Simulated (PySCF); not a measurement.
## Po⁸²⁺: ionisation energy

Po⁸²⁺ 1s2 (1S) → Po⁸³⁺ 1s1 (2S), as a difference of total energies. Computed with PySCF 2.14 in an uncontracted even-tempered set (16 s from 280 bohr⁻², ratio 2.2; 7 p from 420 bohr⁻², ratio 2.4; 4 d from 1300 bohr⁻², ratio 2.4; 3 f from 1900 bohr⁻², ratio 2.4; 3 g from 2800 bohr⁻², ratio 2.4), with the spin-free X2C one-electron Hamiltonian (Gaussian nucleus). Correlated levels: nothing frozen; virtual orbitals above 40 to 60 times the deepest correlated orbital energy dropped. The calculations carry no spin-orbit coupling.

| method | ionisation energy (eV) | difference from reference (eV) |
| --- | --- | --- |
| UHF | 105363.4 | +299.1 |
| LDA | 105257.2 | +192.9 |
| PBE | 105378.8 | +314.5 |
| PBE0 | 105375.1 | +310.8 |
| r2SCAN | 105380.6 | +316.3 |
| B97-3 | 105381.3 | +317.0 |
| PBEsol | 105333.6 | +269.3 |
| MP2 (all electrons) | 105365.7 | +301.4 |
| SCS-MP2 (all electrons) | 105366.2 | +301.9 |

Reference: 105064.3 ± 0.4 eV (theoretical estimate listed by NIST; NIST Atomic Spectra Database, ionization energies).

For this ion Breit and QED terms and the two-electron picture change, all absent here, outweigh the differences among the correlated methods.
